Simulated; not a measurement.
Values are calculated unless marked as measured or tabulated.
Kinetic energies: the exact non-interacting value of the Kohn-Sham orbitals and orbital-free approximations, as 100 (|E| - |E exact|)/|E exact|, negative where the magnitude is too small. Species: Rn [Rn]; Be2+ [He]; Bh [Rn] 5f14 6d5 7s2; Br34+ 1s1; Po+ [Hg] 6p3. Level of theory: non-relativistic Kohn-Sham, exchange-only LDA, spin-polarised, spherical densities, point nucleus (a radial shooting solver on a logarithmic mesh with Libxc functionals). Every spin shell is full or empty, so the densities are truly spherical. Functionals are evaluated on that one density, not self-consistently.

functional,Rn,Be2+,Bh,Br34+,Po+
exact (hartree),21852.3,13.2943,36715.9,610.945,20662.2
Thomas-Fermi,-4.50,-9.46,-4.19,-8.23,-4.53
von Weizsacker,-65.48,0.00,-67.93,0.00,-65.20
TF + vW,+30.03,+90.54,+27.88,+91.77,+30.27
TF + vW/9,-0.66,+1.65,-0.63,+2.88,-0.67
TF + vW/5,+2.41,+10.54,+2.22,+11.77,+2.43
LC94,+0.03,+1.23,+0.04,+2.36,+0.03
APBEK,+0.06,+1.11,+0.05,+2.20,+0.05
revAPBEK,+0.19,+2.00,+0.17,+3.09,+0.19
Perdew 92,-0.65,+1.67,-0.62,+2.90,-0.66
Thakkar,-0.79,+1.48,-0.85,+2.55,-0.79
Pearson,-0.80,-3.28,-0.75,-2.22,-0.82
LKT,+15.48,+61.09,+14.26,+62.79,+15.61
PG1,+12.06,+53.61,+11.09,+55.48,+12.17
DePristo-Kress,-0.19,+1.66,-0.20,+3.09,-0.19
Ernzerhof,-0.46,+5.28,-0.45,+6.86,-0.46

Time and hardware: 5 timed runs behind this took 0.08 to 0.5 s of wall time each (median 0.41 s), on one thread (processor not recorded).
